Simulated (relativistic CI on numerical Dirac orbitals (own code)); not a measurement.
**One change at a time: Mt102+**

Base calculation: Dirac-Coulomb-Breit CI, separate exchange-only KLI orbitals for each configuration, a model potential for QED, unscaled Slater integrals.

Configuration list (outside the closed core 1s2): 2s2.2p3, 2s.2p4, 2p5, 2s2.2p2.3s, 2s2.2p2.3p, 2s2.2p2.3d, 2p4.3s, 2p4.3p, 2s.2p3.3s, 2p4.3d, 2s.2p3.3p, 2s2.2p2.4s, 2s2.2p2.4p, 2s.2p3.3d, 2s2.2p.3s2, 2s2.2p2.4d, 2s2.2p2.4f, 2s2.2p.3s.3p, 2s2.2p.3s.3d, 2s2.2p2.5s, 2s2.2p.3p2, 2s2.2p2.5p, 2s2.2p2.5d, 2s2.2p2.5f, 2s2.2p2.5g, 2s2.2p.3p.3d, 2s2.2p.3d2, 2s.2p2.3s2, 2s.2p3.4s, 2s.2p3.4p, 2s.2p2.3s.3p, 2s.2p3.4d, 2s.2p3.4f, 2s.2p2.3s.3d, 2s.2p2.3p2, 2s.2p2.3p.3d. Levels of other configurations are missing.

The lowest level and the first level of each name with at least 55 % of one term (blank where a level has no safe partner in the second run):

```csv
Level,Base (eV),Shift (eV)
2s2.2p3 2P°_3/2,0.0,0.0
2s2.2p3 4S°_3/2,9560.7,+5.9
2s2.2p3 2D°_5/2,9573.9,+1.2
2s2.2p3 2P°_1/2,9683.3,-5.2
2s.2p4 4P_5/2,10195.8,+8.9
2s.2p4 2S_1/2,10390.4,-6.7
2s.2p4 4P_3/2,19835.5,+11.9
2s.2p4 2D_5/2,19872.6,+3.9
2s.2p4 2D_3/2,20017.0,-7.9
2s.2p4 2P_1/2,20019.5,-6.4
2p5 2P°_3/2,20722.3,-0.6
2s2.2p2.3s 4P_3/2,27799.6,+4.8
2s2.2p2.3s 2D_5/2,27810.5,+0.7
2s2.2p2.3s 2P_1/2,27817.1,+2.9
2s2.2p2.3s 2D_3/2,27826.2,-0.3
2p5 2P°_1/2,30371.6,+1.4
2s2.2p2.3p 2F°_7/2,30815.1,+1.6
2s2.2p2.3p 2D°_5/2,30868.8,-2.9
2s2.2p2.3d 2G_7/2,30981.7,+0.8
2s2.2p2.3d 4D_1/2,30989.2,+4.1
```

At this charge energies of transitions that change n are usually good to better than 1 %, and those within a shell (Δn = 0) to a few per cent.

Q: One thing was changed in a second run, which moved the levels as shown. Which?
A. Breit term removed
B. valence Slater integrals scaled by 0.9
C. configuration mixing switched off
D. QED terms removed

A: B. Valence Slater integrals scaled by 0.9. Scaling acts on the splittings between terms and on the mixing, and leaves the fine structure of pure LS terms nearly alone; in jj coupling it moves the levels of one term differently.

LS names give the leading component of a level, which can be under half, so a name can repeat, a term be missing and a line seem to break the LS rules.

Of two timed runs behind this, the shorter took 3.3 s of wall time and the longer 3.8 s, on one thread (processor not recorded).
